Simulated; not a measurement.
Cartesian coordinates in Å:
```
C 1.341 0.843 -1.031
O 1.017 -0.109 -0.044
Si -0.500 -0.397 0.465
O -0.279 -1.569 1.580
O -1.237 0.933 1.060
O -1.508 -0.834 -0.742
H 2.422 0.832 -1.172
H 1.037 1.851 -0.731
H 0.860 0.609 -1.987
H -1.068 -1.889 2.019
H -0.811 1.356 1.806
H -1.274 -1.627 -1.224
```

Charge 0, multiplicity 1.

Task: List the B3LYP/def2-TZVPP orbital energies in eV. (An estimate is asked.)

Result: The calculation gave: Occupied: -1800.21, -520.57, -520.56, -520.56, -520.41, -278.14, -144.49, -99.85, -99.82, -99.82, -28.37, -27.44, -27.29, -27.27, -18.85, -15.95, -14.81, -13.51, -13.32, -12.46, -12.11, -11.25, -10.80, -10.34, -9.53, -9.38, -8.81, -8.60, -8.05. Lowest empty: 0.04, 1.12, 1.14, 1.87, 2.46, 3.05, 3.37, 3.43.

B3LYP here is the variant with VWN-RPA as its local correlation; programs differ in this.
